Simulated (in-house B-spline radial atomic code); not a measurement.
Whole-atom quantities along the 43-electron series, configuration 1s2 2s2 2p6 3s2 3p6 3d10 4s2 4p6 4d3/2(4) 4d5/2(3). Breit and QED terms are first order and not part of the total energy; the density at the nucleus is averaged over the nuclear charge. Computed with an all-electron radial atomic-structure program (B-spline basis): Dirac-Hartree-Fock, jj configuration that fills j = l - 1/2 first, finite nuclei.

For ions that NIST doesn't list, the configuration is carried over from the isoelectronic series.

```csv
ion,Z,E/Z² (Eh),Σ<r²> (bohr²),n(0)/Z³ (bohr⁻³),Lamb diamagnetic shielding (ppm),repulsion over attraction,Breit energy (eV),vacuum polarisation (eV)
Pa48+,91,-3.1034,2.1618,6.6866,12171,0.082112,937.57,-204.34
U49+,92,?,?,?,?,?,?,?
Np50+,93,-3.1327,2.0302,7.3534,12613.6,0.079951,1012.97,-231.75
Pu51+,94,-3.1474,1.9686,7.6162,12840.1,0.078895,1052.37,-246.49
Am52+,95,-3.1624,1.9096,8.0054,13072.2,0.077843,1093.09,-262.53
Cm53+,96,-3.1775,1.853,8.5094,13309.9,0.076797,1135.16,-279.95
Bk54+,97,-3.1927,1.7986,8.9671,13551.9,0.075765,1178.48,-298.27
Cf55+,98,-3.2081,1.7464,9.4256,13798.7,0.074744,1223.15,-317.72
Es56+,99,?,?,?,?,?,?,?
Fm57+,100,-3.2393,1.6481,10.449,14309.1,0.072729,1316.75,-360.7
Md58+,101,-3.2551,1.6018,11.029,14573.4,0.071732,1365.81,-384.5
No59+,102,-3.2712,1.5572,11.649,14844.1,0.070743,1416.43,-409.94
Lr60+,103,-3.2875,1.5143,12.25,15120.7,0.069765,1468.61,-436.88
Rf61+,104,?,?,?,?,?,?,?
Db62+,105,-3.3208,1.4331,13.71,15697.2,0.067821,1578.2,-497.18
Sg63+,106,-3.3378,1.3946,14.518,15997.2,0.066857,1635.69,-530.6
Bh64+,107,-3.3552,1.3575,15.385,16305.6,0.065899,1695.08,-566.44
Hs65+,108,-3.3728,1.3217,16.346,16623.3,0.064943,1756.48,-605.06
Mt66+,109,-3.3906,1.2872,17.231,16948.3,0.064,1819.78,-645.7
Ds67+,110,-3.4088,1.2538,18.227,17283.8,0.063058,1885.26,-689.58
Rg68+,111,-3.4274,1.2215,19.385,17631.2,0.062115,1953.1,-737.26
Cn69+,112,-3.4464,1.1904,20.572,17988.9,0.061178,2023.22,-788.18
Fl71+,114,-3.4855,1.131,23.236,18740.9,0.059309,2170.98,-902.02
Mc72+,115,-3.5057,1.1027,24.783,19137.7,0.058375,2248.95,-966.05
Lv73+,116,-3.5263,1.0754,26.371,19547.6,0.057446,2329.68,-1034.51
Ts74+,117,-3.5475,1.0489,28.14,19973.8,0.056515,2413.49,-1108.79
Og75+,118,-3.5692,1.0232,30.049,20416.4,0.055585,2500.49,-1189.01
```

**Question.** Fill in the row of U49+.

**Answer.** E/Z² (Eh): -3.1179; Σ<r²> (bohr²): 2.0946; n(0)/Z³ (bohr⁻³): 6.9178; Lamb diamagnetic shielding (ppm): 12389.4; repulsion over attraction: 0.081031; Breit energy (eV): 974.62; vacuum polarisation (eV): -217.35.

**Question.** Fill in the row of Es56+.

**Answer.** E/Z² (Eh): -3.2236; Σ<r²> (bohr²): 1.6963; n(0)/Z³ (bohr⁻³): 9.937; Lamb diamagnetic shielding (ppm): 14051.2; repulsion over attraction: 0.073731; Breit energy (eV): 1269.24; vacuum polarisation (eV): -338.57.

**Question.** Fill in the row of Rf61+.

**Answer.** E/Z² (Eh): -3.304; Σ<r²> (bohr²): 1.4729; n(0)/Z³ (bohr⁻³): 12.955; Lamb diamagnetic shielding (ppm): 15405.2; repulsion over attraction: 0.06879; Breit energy (eV): 1522.53; vacuum polarisation (eV): -466.

**Question.** With what power of Z does the column «Σ<r²> (bohr²)» change over this range?

**Answer.** A fit of the logarithm of its size against log Z from Z = 91 to 118 has slope -2.87. Unscreened non-relativistic hydrogenic orbitals would give -2.

Cost: 27 timed runs behind this took 0.35 to 0.59 s of wall time each (median 0.55 s), on one thread (processor not recorded).
